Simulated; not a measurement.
`C=N[SiH2]N[SiH3]` + HCl → `C=N[SiH2]Cl` + `N[SiH3]` at 298.15 K and 1 bar (ligand exchange at the Si–N bond).

Calculated with an electronic-structure code (gas phase, PBE0-D4/def2-TZVP geometries, no zero-point term in ΔE). CCSD(T)/CBS adds triple-zeta CCSD(T) − MP2 to the extrapolated MP2 energy (def2 sets, frozen cores). This one scheme is used for every species. Each species was taken in one conformer, which may not be the lowest.

| species | CCSD(T)/CBS energy (Eh) | H − E (kJ/mol) | S (J/(mol·K)) |
| --- | --- | --- | --- |
| `C=N[SiH2]N[SiH3]` | -730.46493 | 259.6 | 380.8 |
| HCl | -460.38127 | 26.6 | 186.8 |
| `C=N[SiH2]Cl` | -844.05696 | 147.6 | 312.8 |
| `N[SiH3]` | -346.80422 | 145.7 | 264.3 |

H − E and S are ideal-gas, rigid-rotor, harmonic terms from PBE0-D4/def2-TZVP, for one conformer and one mirror image of each species. 1 Eh = 2625.50 kJ/mol, R = 8.31446 J/(mol·K).

**Question.** By hand: ΔE, ΔH, ΔS and ΔG.

**Answer.** ΔE = (-844.05696) + (-346.80422) − (-730.46493) − (-460.38127) = -0.01498 Eh = -39.3 kJ/mol. Δ(H − E) = 147.6 + 145.7 − 259.6 − 26.6 = 7.1, so ΔH = -32.2 kJ/mol. ΔS = 312.8 + 264.3 − 380.8 − 186.8 = 9.5 J/(mol·K). ΔG = -32.2 − 298.15 × (9.5)/1000 = -35.0 kJ/mol.

**Question.** By hand: the equilibrium constant, and the temperature at which ΔG would vanish if ΔH and ΔS stayed fixed.

**Answer.** log₁₀ K = −ΔG/(RT ln 10) = 6.1. ΔH and −TΔS have one sign here, so there is no such temperature.

The number of gas molecules stays the same, so ΔS is small and ΔH decides. A doubt of 5 kJ/mol in ΔE shifts log₁₀ K by 0.9 here. Other conformers and mirror images would add mixing entropy, several J/(mol·K) or more a flexible species. Modes under 60 cm⁻¹, often nearly free rotors, make the harmonic entropy too high. These are equilibria of isolated gas molecules and say nothing of rates. Largest T1 diagnostic: 0.012 (customary marks: 0.02 for closed shells, 0.045 for open ones).

ΔS is within the doubt of such terms, so its sign, and with it that verdict, could turn.

Wall-clock times of runs on species here (2 to 13 atoms): PBE0-D4/def2-TZVP relaxation (4 runs), 0.65 to 82 s each; PBE0-D4/def2-TZVP vibrational analysis (4 runs), 1.5 s to 3.5 min each. They ran on 2 to 4 threads of various Arm Neoverse and Intel Xeon processors (where recorded). Some hosts were shared with other jobs. The program was a development build.
